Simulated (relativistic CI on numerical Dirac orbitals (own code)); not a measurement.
## Sensitivity of the levels of Mc LXIX to α and to the nuclear radius

Method of calculation: Dirac-Coulomb-Breit CI, orbitals from a KLI potential per configuration, derivatives by finite differences, unscaled Slater integrals, QED left out (own radial code, finite nucleus).

CI space (outside the closed core [Ar] 3d10): 4s2 4p6 4d10 4f, 4s2 4p6 4d9 4f2, 4s2 4p5 4d10 4f2, 4s2 4p6 4d10 5s, 4s2 4p6 4d10 5p, 4s2 4p6 4d9 4f 5s, 4s 4p6 4d10 4f2, 4s2 4p6 4d10 5d. Levels of other configurations are missing.

With x = (α/α₀)² − 1 an excitation energy changes as ω = ω₀ + qx; K = 2q/ω₀ is the relative enhancement. Terms are leading LS components, so labels can repeat. The field-shift factor is F = δν/δ⟨r²⟩ for the transition from the lowest level.

Lowest level 4s2 4p6 4d10 4f 2F°_5/2.

| Level | ω₀ (cm⁻¹) | q (cm⁻¹) | K | F (GHz/fm²) |
| --- | --- | --- | --- | --- |
| 4s2 4p6 4d10 4f 2F°_7/2 | 432874 | 399800 | 1.85 | 187 |
| 4s2 4p6 4d9 4f2 4G_5/2 | 3225790 | 28450 | 0.0176 | 741 |
| 4s2 4p6 4d9 4f2 4F_3/2 | 3233228 | 39440 | 0.0244 | 742 |
| 4s2 4p6 4d9 4f2 4G_7/2 | 3266235 | 30680 | 0.0188 | 745 |
| 4s2 4p6 4d9 4f2 2K_13/2 | 3279160 | 14230 | 0.00868 | 743 |
| 4s2 4p6 4d9 4f2 4H_9/2 | 3304381 | 21720 | 0.0131 | 744 |
| 4s2 4p6 4d9 4f2 4I_11/2 | 3322605 | 18040 | 0.0109 | 746 |
| 4s2 4p6 4d9 4f2 2D_5/2 | 3324665 | 32760 | 0.0197 | 751 |
| 4s2 4p6 4d9 4f2 4G_7/2 | 3365280 | 25780 | 0.0153 | 752 |
| 4s2 4p6 4d9 4f2 4D_3/2 | 3367588 | 37640 | 0.0224 | 755 |
| 4s2 4p6 4d9 4f2 4P_1/2 | 3396439 | 38690 | 0.0228 | 749 |
| 4s2 4p6 4d9 4f2 2H_9/2 | 3400276 | 24080 | 0.0142 | 755 |
| 4s2 4p6 4d9 4f2 2D_5/2 | 3532995 | 43620 | 0.0247 | 769 |
| 4s2 4p6 4d9 4f2 4F_7/2 | 3642544 | 424800 | 0.233 | 925 |
| 4s2 4p6 4d9 4f2 4K_15/2 | 3674699 | 411100 | 0.224 | 926 |
| 4s2 4p6 4d9 4f2 4G_9/2 | 3681665 | 428100 | 0.233 | 930 |
| 4s2 4p6 4d9 4f2 4F_5/2 | 3687469 | 428600 | 0.232 | 929 |
| 4s2 4p6 4d9 4f2 4H_11/2 | 3703177 | 418700 | 0.226 | 926 |
| 4s2 4p6 4d9 4f2 2G_7/2 | 3712279 | 425600 | 0.229 | 933 |
| 4s2 4p6 4d9 4f2 4H_13/2 | 3716454 | 414600 | 0.223 | 928 |
| 4s2 4p6 4d9 4f2 2H_9/2 | 3737711 | 419200 | 0.224 | 933 |
| 4s2 4p6 4d9 4f2 2L_17/2 | 3741173 | 408700 | 0.218 | 932 |
| 4s2 4p6 4d9 4f2 4D_5/2 | 3745066 | 428000 | 0.229 | 934 |

At this charge energies of transitions that change n are usually good to better than 1 %, and those within a shell (Δn = 0) to a few per cent.
